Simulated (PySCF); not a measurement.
**From a computed spectrum to the compound**

A species of 13 atoms with charge 0 has these harmonic modes (PBE0, small Gaussian bases with core potentials, PySCF 2.14.0):

```json
{"cm⁻¹": "4", "km/mol": "0.1", "symmetry": "e"}
{"cm⁻¹": "4", "km/mol": "0.1", "symmetry": "e"}
{"cm⁻¹": "5", "km/mol": "0.4", "symmetry": "a"}
{"cm⁻¹": "81", "km/mol": "7.2", "symmetry": "a"}
{"cm⁻¹": "107", "km/mol": "0.4", "symmetry": "e"}
{"cm⁻¹": "107", "km/mol": "0.4", "symmetry": "e"}
{"cm⁻¹": "334", "km/mol": "0.8", "symmetry": "a"}
{"cm⁻¹": "342", "km/mol": "8.2", "symmetry": "e"}
{"cm⁻¹": "342", "km/mol": "8.2", "symmetry": "e"}
{"cm⁻¹": "404", "km/mol": "26.3", "symmetry": "a"}
{"cm⁻¹": "404", "km/mol": "68.6", "symmetry": "e"}
{"cm⁻¹": "404", "km/mol": "68.6", "symmetry": "e"}
{"cm⁻¹": "446", "km/mol": "53.4", "symmetry": "a"}
{"cm⁻¹": "476", "km/mol": "71.2", "symmetry": "e"}
{"cm⁻¹": "476", "km/mol": "71.2", "symmetry": "e"}
{"cm⁻¹": "1133", "km/mol": "9.5", "symmetry": "e"}
{"cm⁻¹": "1133", "km/mol": "9.5", "symmetry": "e"}
{"cm⁻¹": "1137", "km/mol": "3.5", "symmetry": "a"}
{"cm⁻¹": "1398", "km/mol": "2.5", "symmetry": "a"}
{"cm⁻¹": "1402", "km/mol": "3.4", "symmetry": "e"}
{"cm⁻¹": "1402", "km/mol": "3.4", "symmetry": "e"}
{"cm⁻¹": "1409", "km/mol": "0.5", "symmetry": "e"}
{"cm⁻¹": "1409", "km/mol": "0.5", "symmetry": "e"}
{"cm⁻¹": "1410", "km/mol": "2.6", "symmetry": "a"}
{"cm⁻¹": "2996", "km/mol": "11.6", "symmetry": "e"}
{"cm⁻¹": "2996", "km/mol": "11.6", "symmetry": "e"}
{"cm⁻¹": "2998", "km/mol": "0.2", "symmetry": "a"}
{"cm⁻¹": "3088", "km/mol": "7.1", "symmetry": "e"}
{"cm⁻¹": "3088", "km/mol": "7.1", "symmetry": "e"}
{"cm⁻¹": "3090", "km/mol": "55.3", "symmetry": "a"}
{"cm⁻¹": "3098", "km/mol": "0.3", "symmetry": "a"}
{"cm⁻¹": "3100", "km/mol": "20.5", "symmetry": "e"}
{"cm⁻¹": "3100", "km/mol": "20.5", "symmetry": "e"}
```

(1) Which species is it, and in which structure?

## Answers

(1) Tb(CH3)3 (singlet in the valence; each metal's 4f electrons, 8 of them, lie in its core potential, out of spins and levels):
```xyz
13

Tb    0.0000    0.0000   -0.1975
C     2.2132    0.0002    0.6619
H     2.9974    0.3107   -0.0570
H     2.2906    0.6995    1.5173
H     2.5122   -0.9956    1.0423
C    -1.1068    1.9166    0.6619
H    -1.7678    2.4404   -0.0570
H    -1.7511    1.6340    1.5173
H    -0.3939    2.6734    1.0423
C    -1.1064   -1.9168    0.6619
H    -1.2296   -2.7512   -0.0570
H    -0.5396   -2.3335    1.5173
H    -2.1183   -1.6778    1.0423
```
Ideal gas at 298.15 K and 1 bar: S = 499.6 J/(mol K), Cp = 143.5 J/(mol K), H − H(0 K) = 30.7 kJ/mol (rigid rotor, harmonic modes, spin degeneracy alone, that of the 4f electrons in the core included; the modes under 60 cm⁻¹ make these uncertain). An lcecp potential fixes the number of 4f electrons, so in runs with it no electron can move into or out of that shell.
 This is one of several that fit.

Run time: the PySCF run behind this (13 atoms in its input) took 2 min (wall time) on 2 threads of Intel Xeon 6975P-C (Granite Rapids). The host was shared with other jobs, which can slow a run.
